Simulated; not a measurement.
All-electron atom: At2+ in [Xe] 4f14 5d10 6s1 6p4 (not the ground configuration).

Calculated with a radial shooting solver on a logarithmic mesh with Libxc functionals: non-relativistic Kohn-Sham, TPSS, spin-unpolarised, spherical densities, point nucleus; meta-GGA in the generalised Kohn-Sham scheme; relativity is left out, which matters for an element this heavy.

Energy parts (eV):
| part | energy |
|---|---|
| total | -578755.17 |
| kinetic | 578627.94 |
| electron-nucleus | -1374264.20 |
| Hartree | 227303.00 |
| exchange-correlation | -10421.91 |

Orbitals (lengths in bohr, moments of r in powers of bohr; <r^-3> diverges for s and p1/2):
| orbital | occ. | eigenvalue (eV) | <r^2> | <r^-3> |
|---|---|---|---|---|
| 1s | 2 | -85224.72 | 0.0004231 | - |
| 2s | 2 | -14505.25 | 0.006542 | - |
| 2p | 6 | -13985.91 | 0.004817 | 21940 |
| 3s | 2 | -3535.731 | 0.03995 | - |
| 3p | 6 | -3287.112 | 0.03663 | 4870 |
| 3d | 10 | -2824.614 | 0.02798 | 876.8 |
| 4s | 2 | -834.9211 | 0.1857 | - |
| 4p | 6 | -723.8315 | 0.1885 | 1197 |
| 4d | 10 | -518.6422 | 0.1927 | 194.3 |
| 4f | 14 | -238.9689 | 0.1983 | 46.42 |
| 5s | 2 | -169.1681 | 0.8672 | - |
| 5p | 6 | -130.0226 | 0.9794 | 241.6 |
| 5d | 10 | -64.5096 | 1.384 | 29.47 |
| 6s | 1 | -32.6838 | 4.926 | - |
| 6p | 4 | -23.3716 | 6.464 | 31.59 |

The highest occupied level is 6p at -23.372 eV. The density falls to 0.001 e/bohr^3 at r = 4.18 bohr. The electron density at the nucleus is 4.42e+05 e/bohr^3. Virial ratio -V/T = 2.00022. Summed over all electrons, <r^2> = 59.05 bohr^2, which gives a Langevin (diamagnetic) susceptibility term of -46.8 x 10^-6 cm^3/mol.

The run behind this took 0.14 s of wall time on one thread (processor not recorded).
